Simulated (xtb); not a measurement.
Input for xtb:
```
$ xtb coord --gfn 1 --chrg -1 --uhf 1 --json

# file coord
$coord
     -0.1296352121       0.0194641791       0.0136060281  c
      2.4044875210      -0.3611266624      -0.2511446020  f
     -0.6162396892      -0.2728764524       1.9951728424  h
     -0.5497213297       1.9520870867      -0.5674847552  h
     -1.1088912899      -1.3375481510      -1.1901495133  h
$end
```

**Question.** Give the total energy at the level xtb 6.7.1 with GFN1-xTB.

**Answer.** -8.861577 Ha

**Question.** What Mulliken charges in atom order does GFN1-xTB give?

**Answer.** C1 0.24, F2 -0.38, H3 -0.28, H4 -0.28, H5 -0.28

The extra electron sits in a level at +4.5 eV, so it is unbound: only the small basis set keeps it on the molecule. The energy and charges don't describe a stable anion.
